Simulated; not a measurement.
Reactions of C3H4SSi (`[SiH3]C#CC=S`).

Calculated with an electronic-structure code (gas phase, PBE0-D4/def2-TZVP geometries, no zero-point term in ΔE). CCSD(T)/CBS is the MP2 limit (def2-TZVPP, def2-QZVPP) plus CCSD(T) − MP2 in def2-TZVPP, frozen cores. DFT in def2-TZVPP. B3LYP here is the variant with VWN-RPA as its local correlation; programs differ in this. For Ge outer-core shells are correlated without core-valence functions, which leaves a few kJ/mol of doubt a bond. Scalar relativity is left out up to krypton. One conformer a species, not always the lowest.

```
                                                                     reaction  CCSD(T)/CBS(def2) (kJ/mol)
                  `[SiH3]C#CC=S` + `OC(O)(O)O` → `OC(O)(O)O[SiH3]` + `C#CC=S`                           ?
`[SiH3]C#CC=S` + `C[N]([SiH3])[GeH3]` → `[SiH3][N]([SiH3])[GeH3]` + `CC#CC=S`                         -88
                              `[SiH3]C#CC=S` + `OCS` → `OCS[SiH3]` + `C#CC=S`                         -22
              `[SiH3]C#CC=S` + `CO[SiH](N)O` → `CO[SiH](N)O[SiH3]` + `C#CC=S`                         -67
```

(1) Fill in the missing values. (Best estimate.)

Largest T1 diagnostic: 0.016, for `C#CC=S`.

Answers

(1) The calculation gave: `[SiH3]C#CC=S` + `OC(O)(O)O` → `OC(O)(O)O[SiH3]` + `C#CC=S`: -41.2 kJ/mol.

Wall times of runs on species here (6 to 15 atoms): PBE0-D4/def2-TZVPP single point (11 runs), 1.2 to 20 s each on 2 to 4 threads, plus one NVIDIA H100 GPU for one of the runs; PBE0-D4/def2-TZVP vibrational analysis (9 runs), 35 s to 9.5 min each on 2 to 4 threads. They ran on various AMD EPYC, Arm Neoverse and Intel Xeon processors. The hosts and some GPUs were shared, and the program was a development build.
